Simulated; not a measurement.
Reaction (ligand exchange at the Si–N bond): `BN(C)[SiH3]` + `OPS` → `OP([SiH3])S` + `BNC`

Program: an electronic-structure code. Geometries: PBE0-D4/def2-TZVP. ΔE: electronic, gas phase. CCSD(T)/CBS is the MP2 limit (def2-TZVPP, def2-QZVPP) plus CCSD(T) − MP2 in def2-TZVPP, frozen cores. DFT in def2-TZVPP. B3LYP here is the variant with VWN-RPA as its local correlation; programs differ in this. One conformer a species, not always the lowest.

| level | ΔE (eV) |
| --- | --- |
| B97M-V | 0.17 |
| B3LYP | 0.22 |

(1) What does CCSD(T)/CBS give? (An estimate is asked.)

Largest T1 diagnostic among the species: 0.014.

Results:

(1) The program gave: +0.28 eV. The listed levels differ from it by -0.11, -0.06 eV.

From BLYP to BHLYP (50 % exact exchange), in def2-TZVPP and without D4, ΔE moves by +0.13 eV. Leaving LDA and LC-ωPBE aside and taking each functional with its dispersion term where it has one, the values, not all of them listed here, spread over 0.23 eV, from PBE-D4 to BHLYP-D4.

CCSD(T)/CBS has its own doubt, a few kJ/mol and more with outer-core shells, so smaller differences from it don't rank the levels.

Wall times of runs on species here (6 to 12 atoms): LC-wPBE/def2-TZVPP single point (3 runs), 0.85 to 2.9 s each; PBE0-D4/def2-TZVP vibrational analysis (4 runs), 28 s to 3.8 min each. They ran on 2 to 4 threads of AMD EPYC 9R14 or Arm Neoverse V2 (where recorded). Some hosts were shared with other jobs. The program was a development build.
